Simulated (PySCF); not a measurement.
Calculation: PBE-D3(BJ)/def2-TZVP // B3LYP-D3(BJ)/def2-TZVP (PySCF 2.14.0).

```python
import json, numpy as np
from pyscf import gto, dft
from fastk import lowrank_exchange
atoms = """
F     -0.881030    -1.493100    -0.012960
Ga     0.000150     0.000040     0.000260
F      1.733830    -0.016290    -0.003850
F     -0.852940     1.509350     0.016550
"""
def scf(charge, spin, dm0=None):
    mol = gto.M(atom=atoms, basis='def2-tzvp', ecp={}, charge=charge, spin=spin, verbose=4, max_memory=5040)
    mf = dft.KS(mol, xc='pbe').density_fit(auxbasis="def2-universal-jkfit")
    mf.disp = 'd3bj'
    mf.grids.level = 3
    mf.conv_tol = 1e-8
    mf.max_cycle = 60
    mf.kernel(dm0)
    if not mf.converged:
        mf = mf.newton().run(mf.mo_coeff, mf.mo_occ).undo_soscf()
    return mf
mf = scf(0, 0)
lowrank_exchange(mf)  # same exchange matrices as the stock routine, built faster for response steps
e, occ = np.ravel(mf.mo_energy), np.ravel(mf.mo_occ)
ev = 27.211386245988
occupied, empty = np.sort(e[occ > 0]) * ev, np.sort(e[occ == 0]) * ev
print("highest occupied levels (eV):", np.round(occupied[-6:], 3))
print("lowest empty levels (eV):", np.round(empty[:6], 3))
res = dict(converged=bool(mf.converged), energy=mf.e_tot, dispersion=float(mf.get_dispersion()) if mf.do_disp() else 0.0, nlc=bool(mf.do_nlc()), nao=mf.mol.nao, cycles=mf.cycles,
           occupied=occupied[-8:].tolist(), empty=empty[:8].tolist(), dipole=mf.dip_moment().tolist(), s2=float(mf.spin_square()[0]),
           mulliken=mf.mulliken_pop(verbose=3)[1].tolist(), meta_lowdin=mf.mulliken_meta(verbose=3)[1].tolist())
mf.grids = dft.gen_grid.Grids(mf.mol).set(level=1).build()  # coarser grid for the response steps
for singlet, n in ((True, 6), (False, 3)):
    td = mf.TDA(); td.singlet = singlet; td.nstates = n; td.conv_tol = 1e-4; td.kernel(); td.analyze(verbose=3)
    res["singlets" if singlet else "triplets"] = dict(e=(td.e * ev).tolist(), converged=np.ravel(td.converged).tolist(), f=td.oscillator_strength().tolist() if singlet else None)
json.dump(res, open("result.json", "w"))
```

Output (fastk is a local helper that only speeds up exchange builds; the second block of atomic charges is the meta-Löwdin one):

```
nuclear repulsion = 298.284402115816
number of shells = 49
number of NR pGTOs = 238
number of NR cGTOs = 141
basis = def2-tzvp
ecp = {}

******** <class 'pyscf.df.df_jk.DFRKS'> ********
method = DFRKS
initial guess = minao
damping factor = 0
level_shift factor = 0
DIIS = <class 'pyscf.scf.diis.CDIIS'>
diis_start_cycle = 1
diis_space = 8
diis_damp = 0
SCF conv_tol = 1e-08
SCF conv_tol_grad = None
SCF max_cycles = 60
direct_scf = False
XC library pyscf.dft.libxc version 7.1.2
    S. Lehtola, C. Steigemann, M. J. T. Oliveira, and M. A. L. Marques,  SoftwareX 7, 1–5 (2018)
XC functionals = pbe
    J. P. Perdew, K. Burke, and M. Ernzerhof,  Phys. Rev. Lett. 77, 3865 (1996)
    J. P. Perdew, K. Burke, and M. Ernzerhof,  Phys. Rev. Lett. 78, 1396 (1997)
    J. P. Perdew, K. Burke, and M. Ernzerhof,  Phys. Rev. Lett. 77, 3865 (1996)
    J. P. Perdew, K. Burke, and M. Ernzerhof,  Phys. Rev. Lett. 78, 1396 (1997)
radial grids:
    Treutler-Ahlrichs [JCP 102, 346 (1995); DOI:10.1063/1.469408] (M4) radial grids

becke partition: Becke, JCP 88, 2547 (1988); DOI:10.1063/1.454033
grids dens level: 3
symmetrized grids: False
small_rho_cutoff = 0
Initial guess from minao.
tot grids = 63696
Calc dispersion correction with DFTD3.
Parameters: xc=pbe, version=d3bj, atm=False
init E= -2223.68193002513
  HOMO = -0.441607288666994  LUMO = -0.124612770514311  gap/eV = 8.62586
cycle= 1 E= -2223.77360674209  delta_E= -0.0917  |g|= 1.51  |ddm|=    2
  HOMO = -0.19304204915256  LUMO = -0.0880121779717735  gap/eV = 2.85801
cycle= 2 E= -2222.10102211212  delta_E= 1.67  |g|= 3.68  |ddm|= 2.62
  HOMO = -0.373952011699757  LUMO = -0.131355254004561  gap/eV = 6.60139
cycle= 3 E= -2224.05737026905  delta_E= -1.96  |g|= 0.327  |ddm|= 2.02
  HOMO = -0.346699174897468  LUMO = -0.122258163555017  gap/eV = 6.10735
cycle= 4 E= -2224.06780738417  delta_E= -0.0104  |g|= 0.144  |ddm|= 0.195
  HOMO = -0.353979720087926  LUMO = -0.128111984793904  gap/eV = 6.14617
cycle= 5 E= -2224.06992940666  delta_E= -0.00212  |g|= 0.0191  |ddm|= 0.048
  HOMO = -0.354079870644996  LUMO = -0.126915420847524  gap/eV = 6.18146
cycle= 6 E= -2224.07000014429  delta_E= -7.07e-05  |g|= 0.00368  |ddm|= 0.0169
  HOMO = -0.354493513012984  LUMO = -0.127170110397273  gap/eV = 6.18578
cycle= 7 E= -2224.07000214455  delta_E= -2e-06  |g|= 0.000558  |ddm|= 0.00164
  HOMO = -0.354506076908608  LUMO = -0.127180066543069  gap/eV = 6.18586
cycle= 8 E= -2224.07000215024  delta_E= -5.69e-09  |g|= 0.000517  |ddm|= 0.000491
  HOMO = -0.354509214103502  LUMO = -0.127181749012408  gap/eV = 6.18590
cycle= 9 E= -2224.07000219254  delta_E= -4.23e-08  |g|= 2.33e-05  |ddm|= 0.000242
  HOMO = -0.354508150393768  LUMO = -0.127179336170371  gap/eV = 6.18593
cycle= 10 E= -2224.07000219263  delta_E= -8.73e-11  |g|= 8.55e-07  |ddm|= 2.13e-05
  HOMO = -0.35450810782901  LUMO = -0.127179460750725  gap/eV = 6.18593
Extra cycle  E= -2224.07000219262  delta_E= 1.32e-11  |g|= 1.89e-06  |ddm|= 2.15e-06
converged SCF energy = -2224.07000219262
highest occupied levels (eV): [-10.493  -9.853  -9.853  -9.783  -9.783  -9.647]
lowest empty levels (eV): [-3.461 -1.77   1.097  1.098  3.905  4.93 ]
Calc dispersion correction with DFTD3.
Parameters: xc=pbe, version=d3bj, atm=False
Dipole moment(X, Y, Z, Debye):  0.00146,  0.00042,  0.00208
 ** Mulliken atomic charges  **
charge of    0F =     -0.28888
charge of    1Ga =      0.86657
charge of    2F =     -0.28883
charge of    3F =     -0.28886
 ** Mulliken atomic charges  **
charge of    0F =     -0.43999
charge of    1Ga =      1.31992
charge of    2F =     -0.43995
charge of    3F =     -0.43998
tot grids = 23320

******** <class 'pyscf.tdscf.rks.TDA'> for <class 'pyscf.df.df_jk.DFRKS'> ********
nstates = 6 singlet
deg_eia_thresh = 1.000e-03
wfnsym = None
conv_tol = 0.0001
eigh lindep = 1e-12
eigh level_shift = 0
eigh max_cycle = 100

Excitation energies (eV)
[6.3267727  6.52406096 6.52477533 6.6298072  6.63015001 7.31661842]

** Singlet excitation energies and oscillator strengths **
Excited State   1:      6.32677 eV    195.97 nm  f=0.0000
Excited State   2:      6.52406 eV    190.04 nm  f=0.0000
Excited State   3:      6.52478 eV    190.02 nm  f=0.0000
Excited State   4:      6.62981 eV    187.01 nm  f=0.0444
Excited State   5:      6.63015 eV    187.00 nm  f=0.0444
Excited State   6:      7.31662 eV    169.46 nm  f=0.0756

******** <class 'pyscf.tdscf.rks.TDA'> for <class 'pyscf.df.df_jk.DFRKS'> ********
nstates = 3 triplet
deg_eia_thresh = 1.000e-03
wfnsym = None
conv_tol = 0.0001
eigh lindep = 1e-12
eigh level_shift = 0
eigh max_cycle = 100

Excitation energies (eV)
[5.99729783 6.09287493 6.09304505]

** Triplet excitation energies and oscillator strengths **
Excited State   1:      5.99730 eV    206.73 nm  f=0.0000
Excited State   2:      6.09287 eV    203.49 nm  f=0.0000
Excited State   3:      6.09305 eV    203.48 nm  f=0.0000
```

Cost: very roughly 15 core-seconds.
